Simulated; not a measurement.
Start from `C[O][GaH][OH]` and change one element to get `COBO`.

PBE0-D4/def2-TZVP geometries, multiplicity 1. Each molecule was computed in one conformer, which needn't be the lowest.

Scalar relativity is left out up to krypton.

```json
{"property": "HOMO energy (PBE/def2-TZVPP) / eV", "`C[O][GaH][OH]`": "-6.27"}
{"property": "LUMO energy (ωB97M-V/def2-TZVPP) / eV", "`C[O][GaH][OH]`": "1.12"}
{"property": "size of the dipole moment (PBE/def2-TZVPP) / D", "`C[O][GaH][OH]`": "1.47"}
{"property": "HOMO–LUMO gap (PBE0/def2-TZVPP) / eV", "`C[O][GaH][OH]`": "7.24"}
{"property": "size of the dipole moment (B3LYP/def2-TZVPP) / D", "`C[O][GaH][OH]`": "1.59"}
{"property": "HOMO energy (ωB97M-V/def2-TZVPP) / eV", "`C[O][GaH][OH]`": "-10.18"}
```

**Question.** What does the change do to each property? (An estimate is asked.)

**Answer.** Computed: 
| property | `COBO` | shift |
| --- | --- | --- |
| HOMO energy (PBE/def2-TZVPP) / eV | -7.07 | -0.80 |
| LUMO energy (ωB97M-V/def2-TZVPP) / eV | 2.56 | 1.44 |
| size of the dipole moment (PBE/def2-TZVPP) / D | 1.77 | 0.30 |
| HOMO–LUMO gap (PBE0/def2-TZVPP) / eV | 9.57 | 2.33 |
| size of the dipole moment (B3LYP/def2-TZVPP) / D | 1.82 | 0.23 |
| HOMO energy (ωB97M-V/def2-TZVPP) / eV | -11.04 | -0.86 |

With PBE0 the HOMO falls by 0.86 eV and the LUMO rises by 1.46 eV, so the gap widens by about 2.32 eV. PBE moves the HOMO by -0.80 eV and ωB97M-V by -0.86 eV. Dipoles are sizes alone; their direction can turn.

B3LYP here is the variant with VWN-RPA as its local correlation; programs differ in this.

Positive LUMOs are unbound, so they and the gaps depend on the basis.

Wall times of runs on species here (9 atoms): PBE0-D4/def2-TZVPP single point (2 runs), 1.9 to 3 s each on 2 threads; PBE0-D4/def2-TZVP vibrational analysis (2 runs), 74 s to 2.4 min each on 2 threads, plus one NVIDIA H100 GPU for one of the runs. The processor was AMD EPYC 7R13 (where recorded). Some hosts and some GPUs were shared with other jobs. The program was a development build.
